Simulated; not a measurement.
The gradient vanishes at this geometry of H7Si3 (charge +1), a hydrogen-bridged ring of essentially C2v symmetry, reached from an open-chain start meant as [SiH2SiH2SiH3]+.

```xyz
10

Si     1.3460     0.6759     0.0247
Si     0.1380    -1.1614    -0.7644
Si    -0.8713     0.7929     0.7513
H      2.3216     0.3526     1.0950
H      1.6986     1.6671    -1.0218
H     -0.4230    -1.1584    -2.1417
H      0.1888    -2.4640    -0.0486
H     -1.2904    -0.6465    -0.0258
H     -1.8644     1.6250     0.0212
H     -1.2439     0.3167     2.1100
```
Charge +1, spin multiplicity 1.

Is this stationary point a minimum or a saddle point for PBE/def2-TZVP, unrestricted? Give the evidence from the Hessian.

Minimum. Harmonic wavenumbers (cm⁻¹): 208, 280, 290, 347, 378, 437, 462, 535, 561, 582, 627, 675, 818, 838, 850, 858, 1405, 1455, 2193, 2193, 2211, 2234, 2235, 2250. No other multiplicity that converged ends lower. At this point <S²> = 0.00.
